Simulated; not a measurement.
Total energies of C₈H₁₈GeO₂, SMILES `CC(C)(C)[O][Ge][O]C(C)(C)C`.

```xyz
29

C     0.775    2.216   -2.660
C     1.415    1.865   -1.323
C     1.385    3.074   -0.397
C     2.850    1.400   -1.531
O     0.690    0.761   -0.802
Ge   -0.101    0.605    0.787
O    -0.643   -1.053    0.421
C    -1.403   -1.934    1.233
C    -0.592   -3.216    1.369
C    -2.706   -2.209    0.494
C    -1.697   -1.353    2.611
H     1.322    3.020   -3.158
H    -0.258    2.540   -2.511
H     0.768    1.340   -3.310
H     1.940    3.904   -0.841
H     1.842    2.846    0.570
H     0.359    3.411   -0.221
H     3.452    2.181   -2.002
H     3.307    1.142   -0.572
H     2.866    0.514   -2.166
H    -1.146   -3.973    1.929
H     0.347   -3.016    1.891
H    -0.355   -3.612    0.380
H    -3.284   -1.288    0.389
H    -2.492   -2.594   -0.505
H    -3.315   -2.941    1.029
H    -0.772   -1.134    3.152
H    -2.278   -0.430    2.537
H    -2.273   -2.066    3.206
```

The species carries charge 0 and has multiplicity 1. Correlated methods include outer-core shells of Ge, which these sets cover unevenly. Scalar relativity is left out up to krypton. The structure was optimised at the PBE0-D4/def2-TZVP level. It is one conformer, not always the lowest. Basis def2-TZVPP.

RPA on PBE orbitals: Hartree–Fock energy of these orbitals -2538.61139 Eh, correlation -3.43536 Eh (frozen core).

```csv
functional,energy without D4 (Eh),D4 term (kJ/mol)
revPBE,-2543.05904,-236.7
BLYP,-2543.22270,-165.6
r2SCAN,-2543.10499,-20.9
B97M-V,-2542.96528,–
PBE0,-2542.56609,-65.3
B3LYP,-2543.44247,-121.1
r2SCANh,-2543.07571,-22.0
BHLYP,-2543.08022,-89.0
CAM-B3LYP,-2543.27198,-66.1
LC-ωPBE,-2542.82270,–
ωB97X-V,-2543.06163,–
ωB97M-V,-2543.05193,–
B2PLYP,-2542.61587,–
PBE-QIDH,-2542.18192,–
```

(1) Give the same for LDA (SPW92), PBE, r2SCAN0, HSE06 (plane-wave form). (Estimate.)

B3LYP takes the VWN-RPA correlation (the form of Gaussian; ORCA's B3LYP/G). HSE06 is the plane-wave form, built on full-range PBE exchange. The double hybrids freeze the cores in their second-order part.

Answers

(1) The calculation gave: 
```json
{"functional": "LDA (SPW92)", "energy without D4 (Eh)": "-2536.17567", "D4 term (kJ/mol)": "–"}
{"functional": "PBE", "energy without D4 (Eh)": "-2542.45903", "D4 term (kJ/mol)": "-76.4"}
{"functional": "r2SCAN0", "energy without D4 (Eh)": "-2543.03490", "D4 term (kJ/mol)": "-24.1"}
{"functional": "HSE06 (plane-wave form)", "energy without D4 (Eh)": "-2542.53991", "D4 term (kJ/mol)": "-60.8"}
```

LC-ωPBE has ω = 0.4 bohr⁻¹.

Wall-clock times of runs on this molecule (29 atoms): PBE0-D4/def2-TZVPP single point, 2.6 s; LC-wPBE/def2-TZVPP single point, 3.2 s; B97M-V/def2-TZVPP single point, 3.5 s; wB97X-V/def2-TZVPP single point, 3.9 s; wB97M-V/def2-TZVPP single point, 4.3 s; PBE0-D4/def2-TZVP relaxation, 22 s. They ran on one NVIDIA H100 GPU, with 11 threads of AMD EPYC 7R13. The hosts were shared, so the times are rough. The program was a development build.
